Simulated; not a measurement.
The structure below was handed to an optimiser as a first guess. [BH(OH)]+, start shape: bent 90.

```xyz
4

B      0.5503     0.0000    -0.6404
H      1.3521     0.0000     0.1614
O     -0.4955     0.0000     0.4054
H     -1.4070     0.0000     0.0736
```
Charge +1, spin multiplicity 1.

**Question.** Does this structure survive relaxation with frozen-core CCSD(T)/def2-TZVP, restricted as run, and what comes out?

**Answer.** After 9 energy evaluations the energy has fallen by 85.7 kcal/mol and the intended bonds are there, in a shape that is linear. The end point (C∞v): minimum.

Final geometry:
```xyz
4

B      0.5569     0.0000    -0.0369
H      1.7287     0.0000    -0.1152
O     -0.6592     0.0000     0.0446
H     -1.6265     0.0000     0.1074
```

Bonds are judged by distance (1.2 times the sum of covalent radii, 1.32 for bridging hydrogen, 1.5 where pieces are held stiffly; atoms across a flat four-ring of two O, N, S or halogen bridges, and doubly bridged s-block atoms, are not joined).
